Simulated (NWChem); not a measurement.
System: C$_{2}$H$_{9}$AlO; SMILES of its parts O.[CH3][AlH][CH3]

Here is an NWChem input.

```
start job
memory heap 200 mb stack 900 mb global 1100 mb
geometry units angstroms noautosym nocenter noautoz
  Al    -0.189509     0.079780     0.477000
  H      0.185174     0.049820     2.048216
  C     -0.904456     1.759239    -0.262009
  H     -0.351641     2.647884     0.086916
  H     -1.954948     1.904274     0.046637
  H     -0.895157     1.774878    -1.365337
  C     -0.728716    -1.638408    -0.350506
  H     -0.670791    -1.627230    -1.453924
  H     -1.783458    -1.860267    -0.108840
  H     -0.149786    -2.508740     0.006469
  O      1.769571     0.061203    -0.149671
  H      1.983181    -0.756378    -0.619386
  H      2.374507     0.114193     0.602447
end
basis spherical
  * library def2-tzvp
end
dft
  xc xpbe96 cpbe96
  iterations 150
  semidirect filesize 400000000
end
property
  efieldgrad
end
task dft property
```

Structure relaxed at the PBE0/def2-SVP level.

Vzz is the largest principal value of the second derivative of the potential at the nucleus (NWChem prints the opposite sign); η is the asymmetry. Non-relativistic.

Atoms are numbered as in the input.

Question: Give the results of this calculation. (PBE/def2-TZVP.) Quantities: Vzz Al1 (a.u.); η Al1; Vzz O11 (a.u.); η O11.

Answer: 
```yaml
Vzz Al1 (a.u.): 1.048
"η Al1": 0.16
Vzz O11 (a.u.): -1.597
"η O11": 0.69
```
